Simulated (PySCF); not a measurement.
Substituent chemical shifts

Parent skeleton `[O:1]=[C:2]1[CH:3]=[CH:4][CH:5]=[CH:6][C:7]1=[O:8]`; one hydrogen on atom 4 is replaced by X. Hydrogens on one atom are averaged.

PySCF 2.14.0 with density-fitted response routines calculation with geometry: GFN2-xTB and shielding tensors at PBE0/pcSseg-1 (GIAO); non-relativistic Hamiltonian, averaged over atoms made equivalent by symmetry, fast rotation or ring inversion, gas phase, one computed conformer.

References, each an isolated molecule treated in the same way: H2O for $^{17}$O (σref 336.08); $^{13}$C (σref 186.93), $^{1}$H (σref 31.72) against TMS.

Parent (X = H): O1 781.9, C2 185.2, C3 136.7, C4 143.7, C5 143.7, C6 136.7, C7 185.2, O8 781.9, H(C3) 6.24 ppm. Effects are Δδ = δ(X) − δ(H), positive for deshielding.

Q: Order these by the shift of H(C3), most shielded first.
A. X = N=CH2
B. X = CH3
C. X = Cl

A: A (-0.91 ppm), B (-0.05 ppm), C (+0.27 ppm).

Unscaled 17O shifts of doubly bonded oxygen tend to come out too high, by tens of ppm or more. Experimental scales use liquid or dissolved standards, which lie at an offset from isolated H2O (liquid H2O: subtract about 36 ppm).

Cost: 4 timed runs behind this (PBE0/pcSseg-1 NMR shielding; inputs of 12 to 15 atoms) needed 22 to 68 s of wall time each, on one thread of Intel Xeon 6975P-C (where recorded). Some hosts were shared, so the times are rough.
